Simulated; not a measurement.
Species: CH3BO, SMILES `BC=O` with one electron removed (charge 1, multiplicity 2), formula CH₃BO.

How many basis functions does frozen-core CCSD(T)/cc-pVTZ // B3LYP-D3(BJ)/def2-TZVP use, how many core orbitals are frozen, and how many electrons are correlated?

132 basis functions and 3 frozen orbitals, which leaves 15 correlated electrons. Core time is of the order of tens of seconds.
